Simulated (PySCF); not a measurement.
Constitutional and geometric isomers with formula CH8Si3. Isolated molecules, 0 K electronic values unless said otherwise. One relaxed conformer stands for each flexible species; it need not be the lowest. Strings in code marks are SMILES.

The four lowest singlet excitations (Tamm–Dancoff). Calculation: PBE0-D3(BJ)/def2-TZVP in PySCF. Excitations are Tamm–Dancoff values on a coarser integration grid. The basis has no diffuse functions, so Rydberg states are missing or too high.

```csv
state,energy (eV),wavelength (nm),oscillator strength
S1,4.87,255,0.005
S2,5.02,247,0.000
S3,5.12,242,0.317
S4,5.69,218,0.000
```

Question: Name which member gives these states.
(A) `C/[SiH]=[SiH]\[SiH3]`
(B) `[SiH2]=C([SiH3])[SiH3]`
(C) `C=[SiH][SiH2][SiH3]` (C–Si–Si–Si torsion 111°)
(D) `C=[Si]([SiH3])[SiH3]`

Answer: D, `C=[Si]([SiH3])[SiH3]`
